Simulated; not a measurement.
The numbers below are computed, except where a source is named.
Sg, configuration [Rn] 5f14 6d4 7s2 (the NIST ground configuration).

Code: a radial shooting solver on a logarithmic mesh with Libxc functionals. Model: scalar-relativistic Kohn-Sham, BLYP, spin-unpolarised, spherical densities, finite nucleus; Fermi nuclear charge, rms radius 5.97 fm (estimated from 0.836 A^(1/3) + 0.57 fm).

Energy parts (eV):
total: -1100861.27
kinetic: 1394657.69
electron-nucleus: -2878063.67
Hartree: 399296.23
exchange-correlation: -16751.52

Orbitals (lengths in bohr, moments of r in powers of bohr):
| orbital | occ. | eigenvalue (eV) | <r> | <r^2> |
|---|---|---|---|---|
| 1s | 2 | -165712.5 | 0.01087 | 0.0001702 |
| 2s | 2 | -32847.30 | 0.04558 | 0.002492 |
| 2p | 6 | -25605.00 | 0.04465 | 0.002455 |
| 3s | 2 | -8658.554 | 0.1184 | 0.01609 |
| 3p | 6 | -6708.388 | 0.1262 | 0.01853 |
| 3d | 10 | -5380.128 | 0.1159 | 0.01569 |
| 4s | 2 | -2387.945 | 0.2530 | 0.07228 |
| 4p | 6 | -1755.179 | 0.2796 | 0.08873 |
| 4d | 10 | -1249.063 | 0.2887 | 0.09569 |
| 4f | 14 | -757.6108 | 0.2762 | 0.08819 |
| 5s | 2 | -578.6680 | 0.5058 | 0.2860 |
| 5p | 6 | -371.7653 | 0.5793 | 0.3766 |
| 5d | 10 | -192.9653 | 0.6615 | 0.4963 |
| 6s | 2 | -90.3627 | 1.081 | 1.303 |
| 6p | 6 | -40.1564 | 1.372 | 2.117 |
| 5f | 14 | -29.4458 | 0.8630 | 0.8845 |
| 7s | 2 | -6.7239 | 3.006 | 10.28 |
| 6d | 4 | -3.5541 | 2.373 | 6.829 |
| 7p | 0 | -1.1339 | 5.253 | 32.66 |

The highest occupied level is 6d at -3.554 eV. For comparison, the ionisation energy in NIST's Atomic Spectra Database is 7.8 eV (semi-empirical). In exact Kohn-Sham theory the highest level is minus the ionisation energy, but local and semilocal functionals leave it too shallow, through self-interaction and a potential that decays too fast; potentials with the right tail come closer. The density falls to 0.001 e/bohr^3 at r = 4.83 bohr.

Beside tabulated values, note that spin-unpolarised runs miss the spin-polarisation part of the exchange energy of open shells, and scalar-relativistic runs lack spin-orbit coupling.

The run behind this needed 0.2 s of wall time on one thread (processor not recorded).
